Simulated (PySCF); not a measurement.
Several orderings of computed values.

Species are written as SMILES; each is one conformer at its optimised geometry, gas phase, non-relativistic unless stated; the electronic structure was computed with PySCF and density fitting.

The conformers computed, where there is a choice (atom-mapped SMILES and torsion angles):
- `[F:1][SiH2:2][NH:3][C@@H:4]1[CH2:5][CH2:6][C@@H:7]1[CH:8]([F:9])[F:10]`: F1–Si2–N3–C4 173°, Si2–N3–C4–C5 -162°, C6–C7–C8–F9 -173°
- `[CH3:1][CH2:2][NH:3][SiH2:4][SiH3:5]`: C1–C2–N3–Si4 80°, C2–N3–Si4–Si5 53°
- `[CH2:1]=[CH:2][O:3]/[CH:4]=[C:5](\[Cl:6])[C:7](=[CH2:8])[SiH2:9][CH3:10]`: C1–C2–O3–C4 -178°, C2–O3–C4–C5 176°, C4–C5–C7–C8 -31°, C5–C7–Si9–C10 87°
- `[CH2:1][C@@H:2]([CH2:3][CH3:4])[CH2:5][O:6][CH3:7]`: C1–C2–C3–C4 -68°, C1–C2–C5–O6 171°, C2–C5–O6–C7 178°
- `[CH2:1]=[N:2][Si@:3]([Cl:4])([C:5]#[C:6][CH3:7])[CH2:8][C:9]#[N:10]`: C1–N2–Si3–Cl4 115°, N2–Si3–C8–C9 179°
- `[CH3:1][NH:2][C@H:3]1[CH2:4][CH2:5][Si:6]1([PH2:7])[PH2:8]`: C1–N2–C3–C4 178°, H–P7–Si6–C5 -175°, H–P7–Si6–C5 92°, H–P8–Si6–C5 120°, H–P8–Si6–C5 27°
- `[CH2:1]=[C:2]([CH3:3])[C@:4]1([N:5]([SiH3:6])[SiH3:7])[CH2:8][SiH2:9]1`: C1–C2–C4–N5 126°, C2–C4–N5–Si6 -62°
- `[CH2:1]=[N:2][SiH2:3][C@@H:4]([CH3:5])[CH2:6][C:7]([F:8])([F:9])[F:10]`: C1–N2–Si3–C4 -125°, N2–Si3–C4–C5 -77°, Si3–C4–C6–C7 63°, C4–C6–C7–F8 -71°

The conformers of `FC(F)(F)CN1CCC[SiH2]1` aren't listed.

Question: Rank by smallest rotational constant, highest first (GFN2-xTB).
A. `[SiH2]([SiH3])NCC`
B. `F[SiH2]N[C@@H]1CC[C@@H]1C(F)F`
C. `C=N[Si@](Cl)(C#CC)CC#N`
D. `C=CO/C=C(\Cl)C(=C)[SiH2]C`
E. `CN[C@H]1CC[Si]1(P)P`
F. `[CH2][C@@H](CC)COC` [radical]

Answer: A (1.351 GHz), F (1.144 GHz), E (0.833 GHz), B (0.624 GHz), C (0.573 GHz), D (0.398 GHz).

Question: Rank by HOMO–LUMO gap, lowest first (PBE0/pcSseg-1 at GFN2-xTB geometries).
A. `C=C(C)[C@]1(N([SiH3])[SiH3])C[SiH2]1`
B. `C=CO/C=C(\Cl)C(=C)[SiH2]C`
C. `F[SiH2]N[C@@H]1CC[C@@H]1C(F)F`
D. `FC(F)(F)CN1CCC[SiH2]1`

Answer: B (5.05 eV), A (6.09 eV), D (7.25 eV), C (7.38 eV).

Question: By how much do the two ends of that ranking differ?

Answer: By 2.33 eV, between `F[SiH2]N[C@@H]1CC[C@@H]1C(F)F` and `C=CO/C=C(\Cl)C(=C)[SiH2]C`.

Question: Rank by dipole moment, lowest first (PBE0/pcSseg-1 at GFN2-xTB geometries).
A. `C=N[Si@](Cl)(C#CC)CC#N`
B. `CN[C@H]1CC[Si]1(P)P`
C. `C=N[SiH2][C@@H](C)CC(F)(F)F`
D. `F[SiH2]N[C@@H]1CC[C@@H]1C(F)F`

Answer: C (1.28 D), B (1.49 D), D (3.95 D), A (5.93 D).

Question: By how much do the two ends of that ranking differ?

Answer: By 4.65 D, between `C=N[Si@](Cl)(C#CC)CC#N` and `C=N[SiH2][C@@H](C)CC(F)(F)F`.

Question: Rank by HOMO energy, highest first (PBE0/pcSseg-1 at GFN2-xTB geometries).
A. `C=C(C)[C@]1(N([SiH3])[SiH3])C[SiH2]1`
B. `FC(F)(F)CN1CCC[SiH2]1`
C. `F[SiH2]N[C@@H]1CC[C@@H]1C(F)F`
D. `[SiH2]([C@H](CC(F)(F)F)C)N=C`

Answer: A (-6.59 eV), B (-6.72 eV), C (-6.92 eV), D (-7.09 eV).

Question: By how much do the two ends of that ranking differ?

Answer: By 0.50 eV, between `C=C(C)[C@]1(N([SiH3])[SiH3])C[SiH2]1` and `C=N[SiH2][C@@H](C)CC(F)(F)F`.

Timing: 9 timed runs behind this (inputs of 16 to 24 atoms) took 53 s to 2.4 min of wall time each (median 90 s), on one thread of various Arm Neoverse and Intel Xeon processors. The hosts were shared with other jobs, which can slow a run.
